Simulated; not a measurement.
Consider the hydrogenolysis of the Si–S bond: `C=C(F)[SiH2]S` + H₂ → `C=C(F)[SiH3]` + H₂S.

Isolated molecules relaxed with PBE0-D4/def2-TZVP; ΔE leaves out vibrations. CCSD(T)/CBS is the MP2 limit (def2-TZVPP, def2-QZVPP) plus CCSD(T) − MP2 in def2-TZVPP, frozen cores. This one scheme is used for every species. Functionals use def2-TZVPP. One conformer a species, not always the lowest.

Task: Is it downhill or uphill in electronic energy at CCSD(T)/CBS, and by how much? (Best estimate.)

Result: the program gave: Uphill: ΔE = +39.1 kJ/mol.

Task: What do these levels give: B97M-V, CAM-B3LYP-D4, revPBE, r2SCAN, MP2/def2-TZVPP, HF/def2-QZVPP? (Estimate.)

Result: the program gave: B97M-V 37.1, CAM-B3LYP-D4 31.4, revPBE 35.4, r2SCAN 42.0, MP2/def2-TZVPP 44.1, HF/def2-QZVPP 15.2 kJ/mol.

Largest T1 diagnostic among the species: 0.013.

The D4 term adds +10.0 kJ/mol with B3LYP and +5.5 kJ/mol with PBE0; it sums over pairs of atoms, weighted by their polarisabilities, and B3LYP, whose exchange is more repulsive, gets the larger term. At CCSD(T), def2-SVP lies −18.9 kJ/mol from the extrapolated value and def2-TZVPP −4.9 kJ/mol.

B3LYP here is the variant with VWN-RPA as its local correlation; programs differ in this.

Wall times of runs on species here (2 to 10 atoms): PBE0-D4/def2-TZVPP single point (4 runs), 0.05 to 2.3 s each; PBE0-D4/def2-TZVP vibrational analysis (4 runs), 0.15 to 94 s each. They ran on 2 to 4 threads of AMD EPYC 9R45 or Arm Neoverse V2 (where recorded). Some hosts were shared, so the times are rough. The program was a development build.
